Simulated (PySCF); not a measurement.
Several orderings of computed values.

Each SMILES stands for a single optimised conformer of the isolated species (atoms past krypton carry core potentials, spin–orbit coupling is left out). Electronic properties by PySCF.

Dipoles, sizes and rotational constants follow the conformer. The torsions of the flexible species, by atom-mapped SMILES:
- `[CH3:1][S+:2]([CH3:3])[BH2-:4][CH2:5][SiH3:6]`: C1–S2–B4–C5 71°, S2–B4–C5–Si6 177°
- `[CH3:1][O:2][C@H:3]([CH3:4])[CH2:5][CH2:6][F:7]`: C1–O2–C3–C4 -80°, O2–C3–C5–C6 -60°, C3–C5–C6–F7 -61°
- `[CH2:1]=[CH:2]/[CH:3]=[C:4](\[CH:5]=[CH2:6])[N:7]=[CH2:8]`: C1–C2–C3–C4 179°, C3–C4–C5–C6 -175°, C3–C4–N7–C8 -51°
- `[H]/[N:1]=[CH:2]\[CH:3]1[CH:4]=[CH:5][CH2:6][CH:7]=[CH:8]1`: N1–C2–C3–C4 -13°
- `[CH3:1][O:2][CH2:3][F:4]`: C1–O2–C3–F4 68°
- `[F:1][C:2]([F:3])([F:4])[CH2:5][C:6]1=[CH:7][O:8][CH:9][CH2:10]1`: F1–C2–C5–C6 -61°, C2–C5–C6–C7 -115°

The conformers of `O=CN1BNBNB1` aren't listed.

Question: Rank by HOMO energy, highest first (B3LYP/def2-SVPD at PBE0-D3(BJ)/def2-SVP geometries).
A. `[H]/N=C\C1C=CCC=C1`
B. `C=C/C=C(\C=C)N=C`
C. `C(F)C[C@H](OC)C`
D. `[S+](C)(C)[BH2-]C[SiH3]`

Answer: B (-5.91 eV), A (-6.77 eV), C (-7.28 eV), D (-7.47 eV).

Question: Rank by electronic spatial extent ⟨r²⟩ about the centre of nuclear charge, highest first (B3LYP/def2-SVPD at PBE0-D3(BJ)/def2-SVP geometries).
A. `C[S+](C)[BH2-]C[SiH3]` (C3H13BSSi)
B. `[H]/N=C\C1C=CCC=C1` (C7H9N)
C. `COCF` (C2H5FO)
D. `C=C/C=C(\C=C)N=C` (C7H9N)

Answer: A (1523 bohr²), D (1212 bohr²), B (924 bohr²), C (283 bohr²).

Question: Rank by HOMO–LUMO gap, highest first (B3LYP/def2-SVPD at PBE0-D3(BJ)/def2-SVP geometries).
A. `C[S+](C)[BH2-]C[SiH3]`
B. `[CH3][Sn]([CH3])([CH3])[Cl]`
C. `C1C=CC(C=C1)/C=N\[H]`
D. `C=C/C=C(\C=C)N=C`

Answer: A (7.36 eV), B (7.21 eV), C (6.10 eV), D (4.09 eV).

Question: Rank by lowest triplet excitation (Tamm–Dancoff), highest first (TDA B3LYP/def2-SVPD at PBE0-D3(BJ)/def2-SVP geometries).
A. `[CH3][Sn]([CH3])([CH3])[Cl]` (C3H9ClSn)
B. `COCF` (C2H5FO)
C. `FCC[C@H](OC)C` (C5H11FO)
D. `O=CN1BNBNB1` (CH6B3N3O)

Answer: B (7.55 eV), C (6.69 eV), A (5.84 eV), D (4.34 eV).

Question: Rank by smallest rotational constant, lowest first (PBE0-D3(BJ)/def2-SVP).
A. `[H][Ge]([H])([H])[SH]`
B. `[SiH3]C1=CC=C([SiH3])[CH-][CH]1` [radical]
C. `C[S+]([BH2-]C[SiH3])C`
D. `FC(F)(F)CC1=CO[CH]C1` [radical]

Answer: B (0.581 GHz), D (0.711 GHz), C (0.790 GHz), A (4.112 GHz).

Q: By how much do the two ends of that ranking differ?

A: By 3.531 GHz, between `[H][Ge]([H])([H])[SH]` and `[SiH3]C1=CC=C([SiH3])[CH-][CH]1` [charge -1 and doublet state].

Question: Rank by lowest singlet excitation, lowest first (TDDFT B3LYP/def2-SVPD at PBE0-D3(BJ)/def2-SVP geometries).
A. `C=C/C=C(\C=C)N=C` (C7H9N)
B. `CO[C@H](C)CCF` (C5H11FO)
C. `[CH3][Sn]([CH3])([CH3])[Cl]` (C3H9ClSn)
D. `COCF` (C2H5FO)
E. `C1C=CC(/C=N\[H])C=C1` (C7H9N)
F. `O=CN1BNBNB1` (CH6B3N3O)

Answer: A (3.80 eV), F (4.81 eV), E (5.01 eV), C (6.35 eV), B (6.80 eV), D (7.72 eV).

Q: By how much do the two ends of that ranking differ?

A: By 3.92 eV, between `COCF` (methoxymethyl fluoride) and `C=C/C=C(\C=C)N=C`.

Wall times: TDDFT B3LYP/def2-SVPD (7 runs, 9 to 19 atoms), 44 s to 12 min each; PBE0-D3(BJ)/def2-SVP geometry optimisation (4 runs, 6 to 19 atoms), 6.5 s to 4.3 min each. They ran on one thread of various AMD EPYC, Arm Neoverse and Intel Xeon processors (where recorded). This isn't a like-for-like benchmark. Some hosts were shared with other jobs.
